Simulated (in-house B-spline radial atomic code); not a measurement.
Configurations of Fr²⁺, with energies counted from [Xe] 4f14 5d10 6s2 (6p1/2)2 (6p3/2)3. Computed with an all-electron radial atomic-structure program (B-spline basis): Dirac-Hartree-Fock, average of each configuration as written, Fermi nucleus of rms radius 5.6951 fm. Energies include first-order Breit, QED and recoil terms.

Occupations are held fixed; configurations that lie above the ionisation limit could autoionise.

```tsv
configuration	E - E(ref) (eV)	highest orbital	its <r> (bohr)
[Xe] 4f14 5d10 6s2 (6p1/2)1 (6p3/2)3 9s1	29.35	9s1/2	11.95
[Xe] 4f14 (5d3/2)3 (5d5/2)6 6s2 (6p1/2)2 (6p3/2)3 (8f7/2)1	81.461	8f7/2	17.9
[Kr] 4d10 4f14 5s2 (5p1/2)1 (5p3/2)4 5d10 6s2 (6p1/2)2 (6p3/2)3 (9d3/2)1	200.86	9d3/2	17
[Kr] (4d3/2)4 (4d5/2)5 4f14 5s2 5p6 5d10 6s2 6p6	564.53	6p3/2	2.144
[Kr] (4d3/2)4 (4d5/2)5 4f14 5s2 5p6 5d10 6s2 (6p1/2)2 (6p3/2)3 (10d3/2)1	593.12	10d3/2	23.44
```

**Question.** Order these further configurations by energy, lowest first.
A. [Xe] 4f14 5d10 6s2 (6p1/2)2 (6p3/2)2 10s1
B. [Xe] 4f14 5d10 6s2 (6p1/2)1 (6p3/2)4
C. [Xe] 4f14 5d10 6s1 (6p1/2)1 (6p3/2)4 (10d5/2)1
D. [Xe] 4f14 5d10 6s2 (6p1/2)1 (6p3/2)3 (6d5/2)1
E. [Kr] (4d3/2)3 (4d5/2)6 4f14 5s2 5p6 5d10 6s2 (6p1/2)1 (6p3/2)4 (8f7/2)1

**Answer.** B (4.9976 eV), D (19.696 eV), A (25.786 eV), C (53.173 eV), E (629.67 eV).

**Question.** How far above the reference does [Kr] (4d3/2)3 (4d5/2)6 4f14 5s2 5p6 5d10 6s2 (6p1/2)2 (6p3/2)3 (6f5/2)1 lie?

**Answer.** 620.24 eV; its least bound orbital is 6f5/2 with <r> = 7.044 bohr.

Timing: 12 timed runs behind this needed 1.4 to 3.4 s of wall time each (median 2.5 s), on one thread (processor not recorded).
